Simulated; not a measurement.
Species: Ac86+. Configuration: [He] 2s1.

Method: non-relativistic Kohn-Sham, TPSS, spin-polarised, spherical densities, point nucleus; open shells are filled with parallel spins first (spin-orbit coupling, left out, can overturn this in heavy ions); meta-GGA in the generalised Kohn-Sham scheme; relativity is left out, which matters for an element this heavy; computed with a radial shooting solver on a logarithmic mesh with Libxc functionals.

Energy parts (hartree):
| part | energy |
|---|---|
| total | -8820.7230 |
| kinetic | 8820.6655 |
| electron-nucleus | -17731.4367 |
| Hartree | 154.2130 |
| exchange-correlation | -64.1648 |

Orbitals (lengths in bohr, moments of r in powers of bohr; <r^-3> diverges for s and p1/2; r(90%) holds 90 % of the orbital's charge):
| orbital | occ. | eigenvalue (hartree) | <r^-3> | r(90%) | <r> |
|---|---|---|---|---|---|
| 1s up | 1 | -3868.432 | - | 0.0301 | 0.01693 |
| 1s down | 1 | -3867.539 | - | 0.0301 | 0.01693 |
| 2s up | 1 | -950.3637 | - | 0.104 | 0.06835 |

The highest occupied level is 2s up at -25861 eV. The electron density at the nucleus is 4.724e+05 e/bohr^3. Summed over all electrons, <r^2> = 0.006216 bohr^2, which gives a Langevin (diamagnetic) susceptibility term of -0.00492 x 10^-6 cm^3/mol. For comparison, the ionisation energy in NIST's Atomic Spectra Database is 30293.1 eV (theoretical). In exact Kohn-Sham theory the highest level is minus the ionisation energy, but local and semilocal functionals leave it too shallow, through self-interaction and a potential that decays too fast; potentials with the right tail come closer. Virial ratio -V/T = 2.00001. Spin moment in Bohr magnetons: 1. The spin density at the nucleus is 27211 e/bohr^3 (1s 74, 2s 27137).

The run behind this took 0.07 s of wall time on one thread (processor not recorded).
